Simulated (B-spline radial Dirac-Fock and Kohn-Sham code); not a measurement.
## Auger decay of the 4f7/2 hole in Lr³⁺

System: lawrencium as Lr³⁺ in the configuration [Rn] 5f14.

Input of the calculation (task.json; shells as n, l, electrons):

```json
{"items": [{
  "Z": 103,
  "q": 3,
  "cfg": [[1, 0, 2], [2, 0, 2], [2, 1, 6], [3, 0, 2], [3, 1, 6], [3, 2, 10], [4, 0, 2], [4, 1, 6], [4, 2, 10], [4, 3, 14], [5, 0, 2], [5, 1, 6], [5, 2, 10], [5, 3, 14], [6, 0, 2], [6, 1, 6]],
  "A": 266,
  "rrms": 5.9465,
  "do": ["binding", "quiet", "decay"],
  "holes": ["K", "L1", "L2", "L3", "M1", "M2", "M3", "M4", "M5", "N1", "N2", "N3", "N4", "N5", "N6", "N7"]
}]}
```

Launch: `python xray_run.py task.json out`

Level of theory: one-electron (LDA, Dirac) transition rates at Dirac-Fock energies; a radial atomic solver. Kinetic energies are configuration averages from the vacuum level; the two-hole energies are estimated from single-hole states.

```
transition  kinetic energy (eV)  width (meV)  share (%)
   N7-O2O5                12.78         4.25        0.4
   N7-O1O6                74.82         14.6        1.3
   N7-O1O7                77.61         85.5        7.6
   N7-O3O4                112.4         66.4        5.9
   N7-O3O5                131.5          127       11.3
   N7-O2O7                168.0         73.3        6.5
   N7-O3P1                221.5         3.76        0.3
   N7-O4O5                263.2         11.4        1.0
   N7-O5O5                281.0         6.91        0.6
   N7-O3O6                281.8         17.3        1.5
   N7-O3O7                285.0          129       11.5
   N7-O4O7                417.9          114       10.1
   N7-O5O6                432.7         9.50        0.8
   N7-O5O7                436.5          148       13.1
   N7-O7P1                525.4         13.8        1.2
   N7-O7P2                556.2         12.1        1.1
   N7-O7P3                577.5         17.6        1.6
   N7-O6O7                586.6          121       10.8
   N7-O7O7                589.6          125       11.1
```

The listed channels hold 98 % of the non-radiative rate. Summed by principal shells, of 1.12 eV in all: NOO 94.1 %, NOP 5.9 %.
